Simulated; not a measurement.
Species: Rn III. Configuration: [Hg] 6p4 (the NIST ground configuration).

All-electron calculation, scalar-relativistic Kohn-Sham, BLYP, spin-unpolarised, spherical densities, finite nucleus; Fermi nuclear charge, rms radius 5.6915 fm. Program: a radial shooting solver on a logarithmic mesh with Libxc functionals.

Energy parts (hartree):
| part | energy |
|---|---|
| total | -23547.3478 |
| kinetic | 26982.8049 |
| electron-nucleus | -58999.3119 |
| Hartree | 8889.0697 |
| exchange-correlation | -419.9104 |

Orbitals (lengths in bohr, moments of r in powers of bohr; r(max) is where P^2 peaks; r(90%) holds 90 % of the orbital's charge):
orbital,occ.,eigenvalue (hartree),<r^4>,<1/r>,r(max),r(90%)
1s,2,-3622.771,2.784e-07,109.2,0.009128,0.0277
2s,2,-660.3725,0.00003935,25.70,0.05343,0.0985
2p,6,-560.3504,0.00003375,22.18,0.04490,0.0947
3s,2,-162.5060,0.001400,9.515,0.1508,0.239
3p,6,-134.2091,0.001598,8.506,0.1519,0.248
3d,10,-107.0260,0.001228,7.949,0.1239,0.233
4s,2,-39.28271,0.02957,4.123,0.3375,0.511
4p,6,-30.01361,0.04012,3.680,0.3576,0.552
4d,10,-19.81057,0.05227,3.318,0.3621,0.592
4f,14,-8.68926,0.07189,2.951,0.3206,0.639
5s,2,-8.12758,0.6195,1.792,0.7195,1.09
5p,6,-5.41813,1.054,1.545,0.8004,1.25
5d,10,-2.41848,2.741,1.224,0.9345,1.58
6s,2,-1.48294,19.40,0.7173,1.627,2.58
6p,4,-0.91154,48.85,0.5651,1.980,3.26

The highest occupied level is 6p at -24.804 eV. For comparison, the ionisation energy in NIST's Atomic Spectra Database is 29 eV (semi-empirical). In exact Kohn-Sham theory the highest level is minus the ionisation energy, but local and semilocal functionals leave it too shallow, through self-interaction and a potential that decays too fast; potentials with the right tail come closer. Summed over all electrons, <r^2> = 56.14 bohr^2, which gives a Langevin (diamagnetic) susceptibility term of -44.5 x 10^-6 cm^3/mol.

Beside tabulated values, note that spin-unpolarised runs miss the spin-polarisation part of the exchange energy of open shells, and scalar-relativistic runs lack spin-orbit coupling.

Time and hardware: the run behind this took 0.21 s of wall time on one thread (processor not recorded).
